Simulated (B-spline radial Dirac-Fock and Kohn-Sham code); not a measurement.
## How the binding energies of Cm³⁴⁺ add up

System: curium as Cm³⁴⁺ in the configuration [Kr] 4d10 4f14 5s2; nuclear rms radius 5.8153 fm (A = 247).

Method: ΔSCF Dirac-Fock with Breit, self-energy and vacuum polarisation, finite nucleus, configuration average. Computed with a radial B-spline solver. The model has no electron correlation. Energies are counted from the vacuum level.

All terms are in eV, carry their sign (relaxation lowers the binding energy) and add up to the binding energy; ⟨r⟩ is the mean radius of the orbital in the initial state.

```csv
subshell,−ε (Koopmans),relaxation,Breit,QED,binding energy,⟨r⟩ (bohr)
1s,130288.9,-90.26,-556.87,-298.53,129343.3,0.013
2s,25795.4,-47.67,-71.00,-50.87,25625.9,0.053
2p1/2,24925.7,-53.63,-117.46,-5.10,24749.5,0.043
2p3/2,20177.1,-46.90,-60.69,-6.92,20062.6,0.053
3s,7456.5,-21.40,-14.80,-12.01,7408.3,0.138
3p1/2,7060.6,-23.00,-24.61,-1.59,7011.4,0.129
3p3/2,5939.7,-19.52,-12.08,-1.92,5906.2,0.148
3d3/2,5326.1,-23.05,-11.03,0.77,5292.8,0.128
3d5/2,5105.5,-21.91,-7.49,0.24,5076.3,0.133
4s,2723.2,-4.94,-3.99,-3.31,2711.0,0.296
4p1/2,2539.6,-5.18,-6.46,-0.38,2527.6,0.294
4p3/2,2231.2,-3.87,-2.97,-0.49,2223.9,0.328
4d3/2,1943.0,-4.26,-2.41,0.22,1936.5,0.321
4d5/2,1885.9,-3.87,-1.52,0.08,1880.6,0.331
4f5/2,1509.0,-4.75,-0.69,0.21,1503.7,0.312
4f7/2,1493.4,-4.52,-0.27,0.15,1488.8,0.317
5s,1290.0,-0.51,-1.35,-1.07,1287.1,0.566
```

For the deepest level, K (1s), the Breit terms make up -0.431 % of the binding energy, QED -0.231 % and orbital relaxation -0.070 %.

Spin-orbit splittings: 2p 4686.8 eV, 3p 1105.2 eV, 3d 216.5 eV, 4p 303.7 eV, 4d 55.90 eV, 4f 14.93 eV.

Going to the tabulated ground configuration of the next ion removes an electron from O1 (5s), computed at 1287.1 eV. NIST lists 1300 ± 60 eV as the ionisation energy of this species (theoretical), +12.90 eV from the computed value, within the stated uncertainty.
